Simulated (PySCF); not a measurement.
A series of related compounds

GIAO PBE0/pcSseg-1 with x2c-TZVPall-2c (s decontracted) on the heavy atoms, X2C, PBE0-D3(BJ)/def2-SVP geometries, gas phase, PySCF. M is the heaviest atom of each compound, L the lightest kind of atom bonded to it; the spin change is spin–orbit less spin-free X2C; one conformer each, equivalent atoms averaged; a dash stands where the basis or a missing run makes a value unusable.

Known, with spin–orbit coupling:
```csv
compound,M,"σ(M), ppm","δ(M), ppm (reference)",L,"σ(L), ppm","spin change at L, ppm","size of Vzz(M), au","ρ(M) less the first compound's, bohr⁻³"
SnH2MeEt,Sn,3583,-237 (SnMe4),H,26.56,-0.29,0.23,–
SnH2Me(vinyl),Sn,3651,-305 (SnMe4),H,26.09,-0.43,0.20,-0.4
SnH2Me(NHMe),Sn,3509,-162 (SnMe4),H,25.15,-1.03,1.12,-1.1
```

Question: Fill in the table for: SnH2Me(NMe2); SnH2Me(NCO); SnH2Me(OMe); SnH2Me(OAc); SnH2Me(OEt); SnH2Me(SiH3).

Answer: 
```tsv
compound	M	σ(M), ppm	δ(M), ppm (reference)	L	σ(L), ppm	spin change at L, ppm	size of Vzz(M), au	ρ(M) less the first compound's, bohr⁻³
SnH2Me(NMe2)	Sn	3481	-134 (SnMe4)	H	25.05	-1.25	1.31	-0.9
SnH2Me(NCO)	Sn	3560	-213 (SnMe4)	H	24.35	-1.47	3.38	-1.2
SnH2Me(OMe)	Sn	3442	-94 (SnMe4)	H	24.28	-1.62	2.46	-0.8
SnH2Me(OAc)	Sn	3499	-152 (SnMe4)	H	23.73	-1.86	3.80	-0.4
SnH2Me(OEt)	Sn	3453	-106 (SnMe4)	H	24.24	-1.61	2.45	-0.8
SnH2Me(SiH3)	Sn	3750	-404 (SnMe4)	H	27.16	+0.30	0.18	+0.5
```

Cost: 18 timed runs behind this (inputs of 10 to 16 atoms) needed 29 s to 2.8 min of wall time each (median 70 s), on one thread of various Arm Neoverse and Intel Xeon processors. The hosts were shared with other jobs.
